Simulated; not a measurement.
The multiplicity was assumed; other spin states weren't computed.

The numbers are results of r2SCAN-D4/def2-SVP, not measurements. No frequencies were computed at this level.

Input:
```yaml
crystal:
  periodic: [false, false, false]
  atoms:
    - { symbol: Cu, position_ang: [0.000951, -0.002527, 1.327701] }
    - { symbol: Cu, position_ang: [-0.000728, 0.002138, -1.327696] }
    - { symbol: O, position_ang: [1.992731, -0.002983, 1.126658] }
    - { symbol: O, position_ang: [1.99328, -0.001051, -1.123173] }
    - { symbol: C, position_ang: [2.521958, -0.002448, 0.001823] }
    - { symbol: H, position_ang: [3.631206, -0.00365, 0.001985] }
    - { symbol: O, position_ang: [0.00153, 1.991202, 1.125306] }
    - { symbol: O, position_ang: [0.002004, 1.993204, -1.124515] }
    - { symbol: C, position_ang: [0.001673, 2.521207, 0.000933] }
    - { symbol: H, position_ang: [0.003204, 3.630421, 0.002047] }
    - { symbol: O, position_ang: [-1.991363, -0.000375, 1.129001] }
    - { symbol: O, position_ang: [-1.99435, 0.004884, -1.12077] }
    - { symbol: C, position_ang: [-2.521897, 0.003612, 0.004771] }
    - { symbol: H, position_ang: [-3.63112, 0.003669, 0.006161] }
    - { symbol: O, position_ang: [-0.000279, -1.995257, 1.118695] }
    - { symbol: O, position_ang: [-0.003321, -1.989699, -1.131125] }
    - { symbol: C, position_ang: [-0.002192, -2.521437, -0.00749] }
    - { symbol: H, position_ang: [-0.003187, -3.630708, -0.01031] }
basis:
  gaussian: { orbitals: def2-svp }
hamiltonian:
  xc: r2scan
  dispersion: d4
relax:
  max_steps: 150
magnetization:
  spin_polarized: true
  initial_magnetization: 2
```

Output:

```
Functional definition: r2SCAN
2776 factors; their error is unknown
mean field evaluation 1: about -109821.9271 eV, gradient 6.7e1 eV
mean field evaluation 2: about -109780.7335 eV, gradient 1.3e2 eV
mean field evaluation 4: about -109837.4270 eV, gradient 7.3e0 eV
mean field evaluation 8: about -109837.6706 eV, gradient 1.5e-1 eV
mean field evaluation 16: about -109837.5568 eV, gradient 1.4e-2 eV
mean field evaluation 32: about -109835.7666 eV, gradient 9.3e-1 eV
mean field -109837.55676252 eV, -4036.4557604525 hartree, gradient 5.0e-5 eV, S^2 2.004448; 2 other end points of the search recorded, 0 dependent functions left out
reference -109837.55681064 eV, -4036.4557622211 hartree; 76, 74 occupied and 174, 176 virtual orbitals, 2776 factors
relax step   1: F+E_penalty+E_count = -109837.77062351 eV  Δ(F+E_penalty+E_count) = +0.000e0 eV  max|allowed force component| = 1.082e0 eV/Å  Δτ_max = 0.0000 Å  (89 SCF iters, accepted)
these checks for a lower state are left out or cut short: starts, cluster_reference, orbital_swaps, neighbouring_geometries, increment
2776 factors; their error is unknown
mean field -109837.73242251 eV, -4036.4622158383 hartree, gradient 1.3e-5 eV, S^2 2.004506; 0 other end points of the search recorded, 0 dependent functions left out
reference -109837.73247001 eV, -4036.4622175837 hartree; 76, 74 occupied and 174, 176 virtual orbitals, 2776 factors
relax step   2: F+E_penalty+E_count = -109837.94637971 eV  Δ(F+E_penalty+E_count) = -1.758e-1 eV  max|allowed force component| = 4.763e-1 eV/Å  Δτ_max = 0.0504 Å  (43 SCF iters, accepted)
these checks for a lower state are left out or cut short: starts, cluster_reference, orbital_swaps, neighbouring_geometries, increment
2776 factors; their error is unknown
mean field -109837.73867996 eV, -4036.4624457951 hartree, gradient 2.6e-5 eV, S^2 2.004486; 0 other end points of the search recorded, 0 dependent functions left out
reference -109837.73872676 eV, -4036.4624475151 hartree; 76, 74 occupied and 174, 176 virtual orbitals, 2776 factors
relax step   3: F+E_penalty+E_count = -109837.95338472 eV  Δ(F+E_penalty+E_count) = -7.005e-3 eV  max|allowed force component| = 9.954e-1 eV/Å  Δτ_max = 0.0592 Å  (42 SCF iters, accepted)
these checks for a lower state are left out or cut short: starts, cluster_reference, orbital_swaps, neighbouring_geometries, increment
2776 factors; their error is unknown
mean field -109837.77853280 eV, -4036.4639103601 hartree, gradient 2.5e-5 eV, S^2 2.004452; 0 other end points of the search recorded, 0 dependent functions left out
reference -109837.77857964 eV, -4036.4639120816 hartree; 76, 74 occupied and 174, 176 virtual orbitals, 2776 factors
relax step   4: F+E_penalty+E_count = -109837.99318671 eV  Δ(F+E_penalty+E_count) = -3.980e-2 eV  max|allowed force component| = 7.649e-2 eV/Å  Δτ_max = 0.0413 Å  (41 SCF iters, accepted)
these checks for a lower state are left out or cut short: starts, cluster_reference, orbital_swaps, neighbouring_geometries, increment
2776 factors; their error is unknown
mean field -109837.77902875 eV, -4036.4639285858 hartree, gradient 2.2e-5 eV, S^2 2.004463; 0 other end points of the search recorded, 0 dependent functions left out
reference -109837.77907560 eV, -4036.4639303077 hartree; 76, 74 occupied and 174, 176 virtual orbitals, 2776 factors
relax step   5: F+E_penalty+E_count = -109837.99366062 eV  Δ(F+E_penalty+E_count) = -4.739e-4 eV  max|allowed force component| = 2.784e-3 eV/Å  Δτ_max = 0.0104 Å  (44 SCF iters, accepted)
2776 factors; their error is unknown
mean field evaluation 64: about -109837.7790 eV, gradient 2.5e-5 eV
mean field -109837.77902875 eV, -4036.4639285858 hartree, gradient 2.5e-5 eV, S^2 2.004463; 1 other end points of the search recorded, 0 dependent functions left out
reference -109837.77907560 eV, -4036.4639303077 hartree; 76, 74 occupied and 174, 176 virtual orbitals, 2776 factors
Total energy: -109837.99370748 eV, -4036.4718178837 hartree
Atom 0 at     0.000332    -0.001239     1.234353 Å, force     0.000678    -0.001406     0.000162 eV/Å
Atom 1 at    -0.001094     0.002903    -1.234349 Å, force     0.000668    -0.001416    -0.000174 eV/Å
Atom 2 at     1.964617    -0.002885     1.130258 Å, force    -0.000652     0.001017    -0.001180 eV/Å
Atom 3 at     1.963507    -0.000943    -1.130873 Å, force    -0.000726     0.000995     0.000666 eV/Å
Atom 4 at     2.518809    -0.002897    -0.000592 Å, force     0.000970    -0.000649     0.000136 eV/Å
Atom 5 at     3.631120    -0.005043    -0.001107 Å, force    -0.000620     0.000542    -0.000103 eV/Å
Atom 6 at     0.001957     1.963395     1.133028 Å, force    -0.000452     0.000106    -0.002290 eV/Å
Atom 7 at     0.002501     1.966990    -1.128118 Å, force    -0.000430     0.000134     0.002784 eV/Å
Atom 8 at     0.003384     2.519999     0.003348 Å, force    -0.000419    -0.002616    -0.000100 eV/Å
Atom 9 at     0.005777     3.632284     0.005085 Å, force    -0.000599    -0.000210     0.000102 eV/Å
Atom 10 at    -1.964014    -0.001102     1.132556 Å, force     0.000066     0.000574    -0.002123 eV/Å
Atom 11 at    -1.965515     0.004539    -1.128574 Å, force     0.000101     0.000602     0.001614 eV/Å
Atom 12 at    -2.519555     0.001050     0.002347 Å, force     0.001380     0.000314     0.000096 eV/Å
Atom 13 at    -3.631851    -0.000494     0.003112 Å, force     0.000362     0.001440    -0.000091 eV/Å
Atom 14 at    -0.000541    -1.965643     1.126425 Å, force    -0.000389     0.001039    -0.000074 eV/Å
Atom 15 at    -0.003702    -1.961648    -1.134695 Å, force    -0.000401     0.000987     0.000598 eV/Å
Atom 16 at    -0.002509    -2.518372    -0.005103 Å, force     0.000926    -0.002204    -0.000124 eV/Å
Atom 17 at    -0.003126    -3.630691    -0.007099 Å, force    -0.000464     0.000751     0.000101 eV/Å
Dipole moment:     0.000109    -0.000242    -0.000000 e Å
```

Cost: very roughly 5 core-minutes.
